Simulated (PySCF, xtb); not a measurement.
Ga2(mu-NH2)2(H)4 (Ga2H8N2), SMILES [NH2][GaH2].[NH2][GaH2] (of the two monomers; the molecule is their bridged dimer), neutral, multiplicity 1.

Harmonic wavenumbers (cm⁻¹) from GFN2-xTB (xtb 6.7.1) at its own minimum, in rising order: 44, 151, 278, 289, 309, 356, 364, 390, 405, 442, 490, 545, 556, 580, 652, 676, 683, 689, 791, 820, 1465, 1466, 1725, 1732, 1750, 1763, 3275, 3277, 3287, 3293.

Problem. What does PySCF with TPSSh-D3(BJ)/def2-SVP give at its own minimum? (Estimate from the structure and the level; the computed values follow.)

Solution. 77, 213, 374, 379, 400, 451, 459, 463, 466, 541, 640, 654, 697, 701, 721, 740, 839, 848, 856, 857, 1559, 1571, 1963, 1967, 1972, 1972, 3482, 3483, 3560, 3561. Paired by order, the mean absolute difference is 131 cm⁻¹ and the zero-point energies are 46.5 and 52.1 kcal/mol.
